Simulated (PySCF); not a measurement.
Isomers of C7H8O3S, mass 172.019 u with the commonest isotopes. Theory: PBE0-D3(BJ)/def2-SVP geometry optimisation, gas phase (PySCF). One conformer each, none proved a minimum here; rigid rotors.

Question: Order these by dipole moment, smallest first.
A. `[CH3:1][S:2](=[O:3])(=[O:4])[c:5]1[cH:6][cH:7][c:8]([OH:9])[cH:10][cH:11]1` with C1–S2–C5–C6 92°, C7–C8–O9–H 1° (4-(methylsulfonyl)phenol)
B. `[CH2:1]=[C:2]1[CH:3]=[CH:4][C:5]([S:6](=[O:7])(=[O:8])[OH:9])=[C:10]1[CH3:11]` with C4–C5–S6–O7 -154°, C5–S6–O9–H -96°
C. `[CH3:1][S:2](=[O:3])(=[O:4])[c:5]1[cH:6][cH:7][cH:8][c:9]([OH:10])[cH:11]1` with C1–S2–C5–C6 -86°, C8–C9–O10–H -178° (3-methanesulfonylphenol)
D. `[CH3:1][S:2](=[O:3])(=[O:4])[O:5][c:6]1[cH:7][cH:8][cH:9][cH:10][cH:11]1` with C1–S2–O5–C6 -179°, S2–O5–C6–C7 -2°

Answer: D (2.87 D), C (4.23 D), B (5.15 D), A (5.43 D).

Question: Order these by out-of-plane moment Σ m c² = (Ia + Ib − Ic)/2, smallest first.
A. `[CH3:1][S:2](=[O:3])(=[O:4])[O:5][c:6]1[cH:7][cH:8][cH:9][cH:10][cH:11]1` with C1–S2–O5–C6 -179°, S2–O5–C6–C7 -2°
B. `[CH3:1][S:2](=[O:3])(=[O:4])[c:5]1[cH:6][cH:7][cH:8][c:9]([OH:10])[cH:11]1` with C1–S2–C5–C6 -86°, C8–C9–O10–H -178°
C. `[CH2:1]=[C:2]1[CH:3]=[CH:4][C:5]([S:6](=[O:7])(=[O:8])[OH:9])=[C:10]1[CH3:11]` with C4–C5–S6–O7 -154°, C5–S6–O9–H -96°

Answer: A (52.28 u·Å²), C (52.84 u·Å²), B (57.85 u·Å²).

Question: Order these by radius of gyration √(Σ m r²/M), smallest first.
A. `[CH3:1][S:2](=[O:3])(=[O:4])[O:5][c:6]1[cH:7][cH:8][cH:9][cH:10][cH:11]1` with C1–S2–O5–C6 -179°, S2–O5–C6–C7 -2°
B. `[CH3:1][S:2](=[O:3])(=[O:4])[c:5]1[cH:6][cH:7][c:8]([OH:9])[cH:10][cH:11]1` with C1–S2–C5–C6 92°, C7–C8–O9–H 1°
C. `[CH2:1]=[C:2]1[CH:3]=[CH:4][C:5]([S:6](=[O:7])(=[O:8])[OH:9])=[C:10]1[CH3:11]` with C4–C5–S6–O7 -154°, C5–S6–O9–H -96°

Answer: C (2.291 Å), A (2.405 Å), B (2.470 Å).

| SMILES | point group | Ia (u·Å²) | Ib (u·Å²) | Ic (u·Å²) | κ | μa (D) | μb (D) | μc (D) |
| --- | --- | --- | --- | --- | --- | --- | --- | --- |
| CS(=O)(=O)Oc1ccccc1 | – | 198.75 | 848.66 | 942.85 | -0.94 | 0.44 | 2.84 | 0.04 |
| C=C1C=CC(S(=O)(=O)O)=C1C | C1 | 261.67 | 693.99 | 849.98 | -0.80 | 4.62 | 0.72 | 2.15 |
| CS(=O)(=O)c1cccc(O)c1 | C1 | 261.70 | 775.30 | 921.29 | -0.85 | 2.48 | 0.10 | 3.43 |
| CS(=O)(=O)c1ccc(O)cc1 | – | 201.44 | 905.54 | 991.50 | -0.95 | 3.98 | 1.25 | 3.48 |

Time and hardware: 4 timed runs behind this (PBE0-D3(BJ)/def2-SVP geometry optimisation; inputs of 19 atoms) took 98 s to 11 min of wall time each, on one thread of various AMD EPYC and Arm Neoverse processors (where recorded). Some hosts were shared, so the times are rough.
